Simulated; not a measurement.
A set of 12 reactions (redistribution), with CCSD(T)/CBS values in kJ/mol:

```
                                                                                    reaction     ΔE
         `C[BH][GeH3]` + `[AlH2][N]([SiH3])[SiH3]` → `[AlH2][BH][GeH3]` + `CN([SiH3])[SiH3]`  218.1
         `C[CH2][Mg][O]C` + `C[O][GeH]([OH])[Cl]` → `C[CH2][Mg][Cl]` + `C[O][GeH]([OH])[O]C`  -48.3
                     `[BH2][GeH2][CH3]` + `Br[SiH]1C=N1` → `[BH2][GeH2][Br]` + `C[SiH]1C=N1`   -9.0
                 `[AlH2][NH][SiH2]Cl` + `C[SiH](F)Br` → `[AlH2][NH][SiH2]Br` + `C[SiH](F)Cl`   -2.1
                      `[SiH3][SiH]1[SiH2]S1` + `CB(C)C` → `[SiH2]1[SiH2]S1` + `CB(C)C[SiH3]`   -0.1
                         `F[BH][SnH2][SiH3]` + `S[SiH2]S` → `FB[SiH2]S` + `[SiH3][SnH2][SH]`   12.1
      `C[Si@@H](O)[Si@H](O)Cl` + `C=C[Si](O)(O)O` → `C=C[SiH](C)O` + `O[SiH](Cl)[Si](O)(O)O`    3.1
                                               `NB(O)C=O` + `CB(O)O` → `NB(O)O` + `CB(O)C=O`    5.2
       `N#C[SiH2]N[SiH3]` + `F[SiH2][SiH](Cl)Cl` → `[SiH3]N[SiH2]Cl` + `N#C[SiH](Cl)[SiH2]F`    1.0
                  `[CH3][AlH][SiH](C)S` + `CCB[SeH]` → `C[SiH](S)[SeH]` + `CC[BH][AlH][CH3]`   62.6
  `[CH3][In]([NH2])[O][SiH3]` + `CO[SiH](O)F` → `[CH3][In]([NH2])[OH]` + `CO[SiH](F)O[SiH3]`    8.1
`C=C[SiH](O)S[SiH2]O` + `O[SiH](Cl)[GeH3]` → `C=C[Si@H](O)[Si@@H](O)Cl` + `O[SiH2][S][GeH3]`   58.2
```

Computed with an electronic-structure code on PBE0-D4/def2-TZVP structures; ΔE is electronic, products minus reactants. CCSD(T)/CBS is the MP2 limit (def2-TZVPP, def2-QZVPP) plus CCSD(T) − MP2 in def2-TZVPP, frozen cores. This one scheme is used for every species. DFT in def2-TZVPP. B3LYP here is the variant with VWN-RPA as its local correlation; programs differ in this. def2 core potentials past Kr. For Br, Ge, In, Mg, Se, Sn outer-core shells are correlated without core-valence functions, which leaves a few kJ/mol of doubt a bond. Scalar relativity is left out up to krypton. Each species was taken in one conformer, which may not be the lowest.

Problem. Give the mean, mean absolute and largest difference (level minus CCSD(T)/CBS, kJ/mol) for: PBE-D4, ωB97M-V, B2PLYP, PBE, r2SCAN, B3LYP, HF/def2-TZVPP, MP2/def2-TZVPP, CCSD/def2-TZVPP, CCSD(T)/def2-TZVPP, HF/def2-QZVPP, MP2/def2-QZVPP, SCS-MP2/def2-QZVPP, HF/CBS(def2). (An estimate is asked.)

Solution. The program gave:
```json
{"level": "PBE-D4", "mean": "0.5", "mean absolute": "4.4", "largest": "-12.5"}
{"level": "ωB97M-V", "mean": "-0.7", "mean absolute": "2.3", "largest": "-6.6"}
{"level": "B2PLYP", "mean": "-0.3", "mean absolute": "1.8", "largest": "-6.2"}
{"level": "PBE", "mean": "0.7", "mean absolute": "5.0", "largest": "-13.7"}
{"level": "r2SCAN", "mean": "0.9", "mean absolute": "2.0", "largest": "-5.1"}
{"level": "B3LYP", "mean": "-1.0", "mean absolute": "3.8", "largest": "-9.2"}
{"level": "HF/def2-TZVPP", "mean": "-5.8", "mean absolute": "6.1", "largest": "-15.8"}
{"level": "MP2/def2-TZVPP", "mean": "1.1", "mean absolute": "2.7", "largest": "10.4"}
{"level": "CCSD/def2-TZVPP", "mean": "-1.3", "mean absolute": "2.1", "largest": "-5.0"}
{"level": "CCSD(T)/def2-TZVPP", "mean": "-0.5", "mean absolute": "1.9", "largest": "4.6"}
{"level": "HF/def2-QZVPP", "mean": "-5.9", "mean absolute": "6.2", "largest": "-15.8"}
{"level": "MP2/def2-QZVPP", "mean": "1.4", "mean absolute": "2.6", "largest": "12.0"}
{"level": "SCS-MP2/def2-QZVPP", "mean": "-0.5", "mean absolute": "1.8", "largest": "5.4"}
{"level": "HF/CBS(def2)", "mean": "-5.9", "mean absolute": "6.2", "largest": "-15.8"}
```

The largest T1 diagnostic in the set is 0.015, for `CB(O)C=O` (customary mark 0.02).

CCSD(T)/CBS is a level of theory with its own doubt, and the functionals carry their triple-zeta basis error, so these figures describe this set and don't rank the functionals.

Wall times of runs on species here (6 to 16 atoms): PBE-D4/def2-TZVPP single point (48 runs), 1 to 8 s each on 2 to 4 threads, plus one NVIDIA H100 GPU for 7 of the runs; B97M-V/def2-TZVPP single point (36 runs), 2.9 to 19 s each on 2 to 4 threads, plus one NVIDIA H100 GPU for one of the runs; CCSD(T)/def2-QZVPP single point (2 runs), 9.1 to 10 s each on one NVIDIA H100 GPU, with 2 threads; MP2/def2-QZVPP single point (46 runs), 3.4 to 46 s each on 2 to 4 threads, plus one NVIDIA H100 GPU for 7 of the runs; PBE0-D4/def2-TZVP relaxation (48 runs), 6 s to 2.2 min each on 2 to 4 threads, plus one NVIDIA H100 GPU for 7 of the runs; PBE0-D4/def2-TZVP vibrational analysis (36 runs), 36 s to 5.4 min each on 2 to 4 threads, plus one NVIDIA H100 GPU for one of the runs. They ran on various AMD EPYC, Arm Neoverse and Intel Xeon processors (where recorded). Some hosts and some GPUs were shared, and the program was a development build.
